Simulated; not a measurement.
Results at the PBE0-D4/def2-TZVP geometry: LUMO energy (PBE0/def2-TZVPP) 0.47 eV; HOMO–LUMO gap (ωB97M-V/def2-TZVPP) 11.07 eV; size of the dipole moment (ωB97M-V/def2-TZVPP) 2.69 D.

Each molecule was computed in one conformer, which needn't be the lowest.

(1) Which molecule gave them?
A. `C[Si](F)(F)C=O`
B. `CB/C(F)=C\O`
C. `N#CCOCF`
D. `CC(N)S`

Answers

(1) D. The others give `N#CCOCF`: -0.12, 13.59, 3.69; `C[Si](F)(F)C=O`: -1.98, 10.07, 0.96; `CB/C(F)=C\O`: -1.51, 9.57, 2.87.

Wall-clock time of a run on species here: PBE0-D4/def2-TZVP vibrational analysis, 3.2 min. It ran on 2 threads of Arm Neoverse V1. Shared host; development build.
